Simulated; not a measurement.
Lv, 116 electrons, occupied as [Rn] 5f14 6d10 7s1 7p5 (a chosen configuration; the ground configuration is not known).

Calculated with a radial shooting solver on a logarithmic mesh with Libxc functionals: Dirac Kohn-Sham, PBE, spin-unpolarised, spherical densities, finite nucleus; open shells fill j = l - 1/2 first; Fermi nuclear charge, rms radius 6.12 fm (estimated from 0.836 A^(1/3) + 0.57 fm).

Energy parts (Ry):
| part | energy |
|---|---|
| total | -104477.5690 |
| kinetic | 155819.3769 |
| electron-nucleus | -295459.1125 |
| Hartree | 36675.8379 |
| exchange-correlation | -1513.6713 |

Orbitals (lengths in bohr, moments of r in powers of bohr; <r^-3> diverges for s and p1/2; r(max) is where P^2 peaks; r(90%) holds 90 % of the orbital's charge):
| orbital | occ. | eigenvalue (Ry) | r(90%) | <r^-3> | r(max) |
|---|---|---|---|---|---|
| 1s1/2 | 2 | -15506.90 | 0.0176 | - | 0.004763 |
| 2s1/2 | 2 | -3208.299 | 0.0610 | - | 0.03223 |
| 2p1/2 | 2 | -3140.154 | 0.0509 | - | 0.02033 |
| 2p3/2 | 4 | -2161.265 | 0.0699 | 85120 | 0.03314 |
| 3s1/2 | 2 | -867.4388 | 0.149 | - | 0.09351 |
| 3p1/2 | 2 | -831.2200 | 0.141 | - | 0.08446 |
| 3p3/2 | 4 | -593.0430 | 0.176 | 23560 | 0.1091 |
| 3d3/2 | 4 | -533.5513 | 0.155 | 4280 | 0.08220 |
| 3d5/2 | 6 | -494.8564 | 0.164 | 2751 | 0.08808 |
| 4s1/2 | 2 | -252.7964 | 0.309 | - | 0.2075 |
| 4p1/2 | 2 | -234.3798 | 0.305 | - | 0.2012 |
| 4p3/2 | 4 | -165.7078 | 0.368 | 7029 | 0.2460 |
| 4d3/2 | 4 | -136.5232 | 0.363 | 1258 | 0.2320 |
| 4d5/2 | 6 | -125.9032 | 0.379 | 777.0 | 0.2431 |
| 4f5/2 | 6 | -87.71778 | 0.360 | 213.9 | 0.1977 |
| 4f7/2 | 8 | -84.55661 | 0.367 | 192.1 | 0.2024 |
| 5s1/2 | 2 | -68.41578 | 0.595 | - | 0.4117 |
| 5p1/2 | 2 | -59.92357 | 0.606 | - | 0.4135 |
| 5p3/2 | 4 | -39.75267 | 0.728 | 2060 | 0.4962 |
| 5d3/2 | 4 | -27.24437 | 0.776 | 337.5 | 0.5098 |
| 5d5/2 | 6 | -24.46717 | 0.811 | 204.0 | 0.5322 |
| 5f5/2 | 6 | -9.53497 | 0.947 | 43.78 | 0.5619 |
| 5f7/2 | 8 | -8.90818 | 0.969 | 38.69 | 0.5736 |
| 6s1/2 | 2 | -13.94963 | 1.18 | - | 0.8033 |
| 6p1/2 | 2 | -10.70382 | 1.26 | - | 0.8357 |
| 6p3/2 | 4 | -6.09416 | 1.57 | 443.0 | 1.023 |
| 6d3/2 | 4 | -2.23393 | 1.98 | 52.02 | 1.180 |
| 6d5/2 | 6 | -1.82057 | 2.12 | 29.69 | 1.247 |
| 7s1/2 | 1 | -1.60848 | 2.81 | - | 1.741 |
| 7p1/2 | 2 | -0.82393 | 3.39 | - | 1.968 |
| 7p3/2 | 3 | -0.32759 | 4.91 | 38.74 | 2.671 |

The highest occupied level is 7p3/2 at -4.457 eV. Summed over all electrons, <r^2> = 99.32 bohr^2, which gives a Langevin (diamagnetic) susceptibility term of -78.7 x 10^-6 cm^3/mol.

The run behind this took 0.28 s of wall time on one thread (processor not recorded).
